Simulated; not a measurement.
Computed with an electronic-structure code on PBE0-D4/def2-TZVP structures; ΔE is electronic, products minus reactants. CCSD(T)/CBS adds triple-zeta CCSD(T) − MP2 to the extrapolated MP2 energy (def2 sets, frozen cores). This one scheme is used for every species. Functionals use def2-TZVPP. Each species was taken in one conformer, which may not be the lowest.

Consider the ligand exchange at the Si–S bond: `C[SiH2]SP` + `CN[SiH3]` → `C[SiH2]N(C)[SiH3]` + `PS`.

Question: Is it downhill or uphill in electronic energy at CCSD(T)/CBS, and by how much? (Estimate.)

Answer: The calculation gave: Uphill: ΔE = +0.05 eV.

Question: What do these levels give: BLYP-D4, CAM-B3LYP-D4, ωB97M-V, PBE-QIDH, revPBE, r2SCANh, r2SCAN0, CAM-B3LYP, CCSD(T)/def2-SVP, MP2/def2-TZVPP, CCSD/def2-TZVPP, SCS-MP2/def2-QZVPP? (Estimate.)

Answer: Computed: BLYP-D4 0.06, CAM-B3LYP-D4 0.01, ωB97M-V 0.05, PBE-QIDH 0.10, revPBE 0.19, r2SCANh 0.10, r2SCAN0 0.10, CAM-B3LYP 0.04, CCSD(T)/def2-SVP 0.00, MP2/def2-TZVPP 0.05, CCSD/def2-TZVPP 0.01, SCS-MP2/def2-QZVPP 0.04 eV.

Largest T1 diagnostic among the species: 0.012.

The D4 term adds −0.03 eV with B3LYP and −0.02 eV with PBE0; it sums over pairs of atoms, weighted by their polarisabilities, and B3LYP, whose exchange is more repulsive, gets the larger term. From BLYP to BHLYP (50 % exact exchange), in def2-TZVPP and without D4, ΔE moves by −0.05 eV.

B3LYP here is the variant with VWN-RPA as its local correlation; programs differ in this.

Wall-clock times of runs on species here (5 to 16 atoms): CCSD(T)/def2-SVP single point (4 runs), 0.35 to 3.6 s each on 2 to 4 threads, plus one NVIDIA H100 GPU for one of the runs; PBE0-D4/def2-TZVP vibrational analysis (4 runs), 20 s to 2.8 min each on 2 to 4 threads, plus one NVIDIA H100 GPU for one of the runs. They ran on various AMD EPYC and Arm Neoverse processors (where recorded). Some hosts and some GPUs were shared, and the program was a development build.
